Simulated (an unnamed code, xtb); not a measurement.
One start, two levels: TiO(OH)2, start shape: trigonal planar.

```xyz
6

Ti     0.0646     0.5529    -0.1293
O     -0.0448     2.0781    -1.5293
O     -1.7690     0.0492     1.1710
H     -2.3669    -0.6162     0.7962
O      2.0199    -0.6382     0.1260
H      2.0961    -1.4260    -0.4348
```
Charge 0, spin multiplicity 1.

With GFN2-xTB in xtb 6.7.1 the first stationary point (minimum) lies 103.5 kcal/mol below the start; the intended bonds are there, in a shape that is trigonal planar; point group Cs.

What does PBE0/def2-TZVP, restricted in the unnamed code give from the same start?

The same connectivity: the first stationary point (minimum) lies 152.3 kcal/mol below the start; the intended bonds are there, in a shape that is trigonal planar; point group Cs.
Bond lengths (Å): Ti1–O2 1.605, Ti1–O3 1.828, Ti1–O5 1.828, O3–H4 0.958, O5–H6 0.958; angles (°): O2–Ti1–O3 118.3, O2–Ti1–O5 118.3, O3–Ti1–O5 123.2, Ti1–O3–H4 131.3, Ti1–O5–H6 131.3.  Bonds are judged by distance (1.2 times the sum of covalent radii, 1.32 for bridging hydrogen, 1.5 where pieces are held stiffly; atoms across a flat four-ring of two O, N, S or halogen bridges, and doubly bridged s-block atoms, are not joined).
